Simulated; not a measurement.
CH2N2Si, SMILES `[C-]#[N+][Si]N` (charge 0, multiplicity 3).

Cartesian coordinates (Å):
SMILES: [C-]#[N+][Si]N
```xyz
6

C      2.8073    -0.3280     0.1765
N      1.7047     0.0866     0.1756
Si     0.1621     0.8476     0.2176
N     -1.1953    -0.1223    -0.1378
H     -1.6657    -0.0479    -1.0267
H     -1.8130    -0.4360     0.5949
```
Charge 0, spin multiplicity 3.

Question: Give the CASSCF energy, the corrected energy and the weight of the reference for frozen-core fic-MRCISD+Q@CASSCF(2e,2o)/cc-pVTZ // PBE0-D3(BJ)/def2-TZVP.

Answer: 
```json
{
  "CASSCF energy": "-436.8784 Ha",
  "corrected_energy": "-437.5048 Ha",
  "weight_of_the_reference": "0.866"
}
```
